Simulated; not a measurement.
## Ligand exchange: Cd(CH3)Br + C4H11N → Cd(CH3)(NH2) + C4H9Br

Species: Cd(CH3)Br, singlet; C4H11N (butylamine) `CCCCN`, singlet; Cd(CH3)(NH2), singlet; C4H9Br `CCCCBr`, singlet. The partners trade Br for NH2: Cd–Br and C–NH2 bonds give way to Cd–NH2 and C–Br.

Shapes, held fixed at every level: PBE0-D4/def2-TZVP. Flexible molecules stand in one conformer, not always the lowest. Programs: an electronic-structure code. Electronic energies: no zero-point or thermal term.

Task: Estimate ΔE of this reaction.

Result: The highest level, CCSD(T)/def2-TZVPP, gives ΔE = +130.6 kJ/mol; the levels span +124.2 to +141.5. The column of differences is taken from that level and isn't an error. No measured value is set beside it here. For atoms past krypton def2 sets carry core potentials with scalar relativity. Relativity is left out for Br unless named. Correlated rows may include outer-core shells of Br, Cd, which these sets cover unevenly.

```json
{"level": "PBE-D4/def2-TZVPP", "kind": "GGA", "ΔE (kJ/mol)": "+127.7", "less CCSD(T)/def2-TZVPP": "-2.9"}
{"level": "r2SCAN-D4/def2-TZVPP", "kind": "meta-GGA", "ΔE (kJ/mol)": "+136.2", "less CCSD(T)/def2-TZVPP": "+5.6"}
{"level": "wB97M-V/def2-TZVPP", "kind": "range-separated hybrid", "ΔE (kJ/mol)": "+141.5", "less CCSD(T)/def2-TZVPP": "+10.9"}
{"level": "B2PLYP/def2-TZVPP", "kind": "double hybrid", "ΔE (kJ/mol)": "+134.1", "less CCSD(T)/def2-TZVPP": "+3.5"}
{"level": "MP2/def2-TZVPP", "kind": "perturbation theory", "ΔE (kJ/mol)": "+124.2", "less CCSD(T)/def2-TZVPP": "-6.4"}
{"level": "CCSD/def2-TZVPP", "kind": "coupled cluster or CI", "ΔE (kJ/mol)": "+137.3", "less CCSD(T)/def2-TZVPP": "+6.7"}
{"level": "CCSD(T)/def2-TZVPP", "kind": "coupled cluster or CI", "ΔE (kJ/mol)": "+130.6", "less CCSD(T)/def2-TZVPP": "0.0"}
```

Run times: 22 timed runs behind this (inputs of 6 to 16 atoms) needed 1.1 s to 2.9 min of wall time each (median 4.5 s), on 2 to 4 threads of AMD EPYC 7R13 or Intel Xeon 6975P-C (where recorded), plus one NVIDIA H100 GPU for 6 of the runs. Some hosts and some GPUs were shared with other jobs. The program was a development build.
